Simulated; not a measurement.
The numbers below are computed, except where a source is named.
Og, 118 electrons, occupied as [Rn] 5f14 6d10 7s2 7p6 (a chosen configuration; the ground configuration is not known).

Level of theory: scalar-relativistic Kohn-Sham, PBEsol, spin-polarised, spherical densities, finite nucleus; Fermi nuclear charge, rms radius 6.14 fm (estimated from 0.836 A^(1/3) + 0.57 fm); hard spherical wall at 20 bohr (a radial shooting solver on a logarithmic mesh with Libxc functionals).

Energy parts (hartree):
| part | energy |
|---|---|
| total | -54145.1780 |
| kinetic | 75541.7969 |
| electron-nucleus | -147770.8103 |
| Hartree | 18828.3388 |
| exchange-correlation | -744.5033 |

Orbitals (lengths in bohr, moments of r in powers of bohr):
| orbital | occ. | eigenvalue (hartree) | <r^2> |
|---|---|---|---|
| 1s | 2 | -8181.200 | 0.0001153 |
| 2s | 2 | -1712.944 | 0.001665 |
| 2p | 6 | -1232.357 | 0.001858 |
| 3s | 2 | -465.5691 | 0.01098 |
| 3p | 6 | -338.3520 | 0.01390 |
| 3d | 10 | -269.7554 | 0.01203 |
| 4s | 2 | -137.1322 | 0.04899 |
| 4p | 6 | -96.07799 | 0.06466 |
| 4d | 10 | -70.06104 | 0.07001 |
| 4f | 14 | -47.01900 | 0.06241 |
| 5s | 2 | -37.95452 | 0.1851 |
| 5p | 6 | -24.07787 | 0.2563 |
| 5d | 10 | -14.39067 | 0.3239 |
| 5f | 14 | -5.69067 | 0.4303 |
| 6s | 2 | -8.15297 | 0.7160 |
| 6p | 6 | -4.11660 | 1.115 |
| 6d | 10 | -1.32683 | 1.911 |
| 7s | 2 | -1.02231 | 3.585 |
| 7p | 6 | -0.26279 | 8.246 |

The highest occupied level is 7p at -7.151 eV. The pressure on the wall is 5.25e-10 GPa. The electron density at the nucleus is 7.173e+07 e/bohr^3 (large components only). The density falls to 0.001 e/bohr^3 at r = 4.77 bohr.

The run behind this took 0.31 s (wall time) on one thread (processor not recorded).
